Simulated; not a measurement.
Reactions of `C[SiH2][SiH2]Cl`.

Program: an electronic-structure code. Geometries: PBE0-D4/def2-TZVP. ΔE: electronic, gas phase. CCSD(T)/CBS is the MP2 limit (def2-TZVPP, def2-QZVPP) plus CCSD(T) − MP2 in def2-TZVPP, frozen cores. This one scheme is used for every species. DFT in def2-TZVPP. Elements past krypton have def2 core potentials. For As, Ga, Sc, Sn outer-core shells are correlated without core-valence functions, which leaves a few kJ/mol of doubt a bond. Scalar relativity is left out up to krypton. One conformer a species, not always the lowest. Close contacts that the SMILES don't draw, and that count in the energies: Cl···Al 2.53 Å in `[AlH2][SiH2][SiH2]Cl`.

```tsv
reaction	ωB97X-V (eV)	B2PLYP (eV)
`C[SiH2][SiH2]Cl` + `C[SiH2]S[SiH2]Cl` → `C[SiH2][SiH](Cl)Cl` + `C[SiH2]S[SiH3]`	-0.04	-0.04
`C[SiH2][SiH2]Cl` + `[AsH3]` → `C[SiH2][SiH2][AsH2]` + HCl	0.64	0.65
`C[SiH2][SiH2]Cl` + `C=C(O)F` → `C=C(F)O[SiH2]C` + `[SiH3]Cl`	-0.97	-1.04
`C[SiH2][SiH2]Cl` + `N[SiH2]N` → `N[SiH2]N[SiH2]Cl` + `C[SiH3]`	-0.76	-0.81
`C[SiH2][SiH2]Cl` + `C=CS` → `C=CS[SiH2]C` + `[SiH3]Cl`	-0.59	-0.63
`C[SiH2][SiH2]Cl` + `COBS` → `C[SiH](S)[SiH2]Cl` + `BOC`	0.12	0.14
`C[SiH2][SiH2]Cl` + `O[SiH]([SiH3])[O][AlH2]` → `[AlH2][SiH2][SiH2]Cl` + `CO[SiH](O)[SiH3]`	2.24	2.39
`C[SiH2][SiH2]Cl` + `[NH2][SnH3]` → `C[SiH2][NH][SnH3]` + `[SiH3]Cl`	-0.62	-0.65
`C[SiH2][SiH2]Cl` + `[SH][GaH2]` → `C[SiH2][S][GaH2]` + `[SiH3]Cl`	-0.64	-0.67
`C[SiH2][SiH2]Cl` + `[CH3][Sc]([CH3])[NH2]` → `N[SiH2][SiH2]Cl` + `[CH3][Sc]([CH3])[CH3]`	0.90	0.94
```

Problem. Give the CCSD(T)/CBS values in the same order. (An estimate is asked.)

Solution. Computed: -0.03, 0.59, -0.98, -0.79, -0.63, 0.09, 2.32, -0.67, -0.70, 0.89 eV.

Largest T1 diagnostic: 0.014, for `BOC`.

Wall times of runs on species here (2 to 13 atoms): PBE0-D4/def2-TZVPP single point (28 runs), 0.2 to 8.5 s each on 2 to 4 threads, plus one NVIDIA H100 GPU for one of the runs; PBE0-D4/def2-TZVP vibrational analysis (22 runs), 1.5 s to 7.8 min each on 2 to 4 threads, plus one NVIDIA H100 GPU for one of the runs. They ran on various AMD EPYC, Arm Neoverse and Intel Xeon processors (where recorded). Some hosts and some GPUs were shared, and the program was a development build.
